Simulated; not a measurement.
Two isomers of CH3BClFZn: A = `F[B]([ZnH])CCl`, B = `B[CH](Cl)[Zn][F]`.

Program: an electronic-structure code. Geometries: PBE0-D4/def2-TZVP. ΔE: electronic, gas phase. CCSD(T)/CBS adds triple-zeta CCSD(T) − MP2 to the extrapolated MP2 energy (def2 sets, frozen cores). DFT in def2-TZVPP. Scalar relativity is left out up to krypton. Each species was taken in one conformer, which may not be the lowest.

Question: Which is lower in electronic energy at CCSD(T)/CBS, and by how much? (Best estimate.)

Answer: the program gave: A, by 8.4 kJ/mol.

Question: Give E(B) − E(A) in kJ/mol with r2SCAN-D4, CCSD(T)/def2-TZVPP, PBE0-D4, HF/def2-TZVPP, PBE-D4, ωB97M-V, B2PLYP. (Estimate.)

Answer: Computed: r2SCAN-D4 15.6, CCSD(T)/def2-TZVPP 18.6, PBE0-D4 22.9, HF/def2-TZVPP 33.0, PBE-D4 20.0, ωB97M-V 26.0, B2PLYP 18.2. None reverses the order clearly.

Largest T1 diagnostic: 0.015.

In def2-TZVPP, CCSD(T) changes the Hartree–Fock value by −14.4 kJ/mol (the triples alone add −2.8 kJ/mol) and MP2 by −24.5 kJ/mol.

Wall-clock times of runs on species here (8 atoms): PBE-D4/def2-TZVPP single point (2 runs), 2.3 to 2.9 s each; PBE0-D4/def2-TZVP relaxation (2 runs), 32 s each. They ran on 4 threads of Arm Neoverse V1 or Arm Neoverse V2. The hosts were shared with other jobs. The program was a development build.
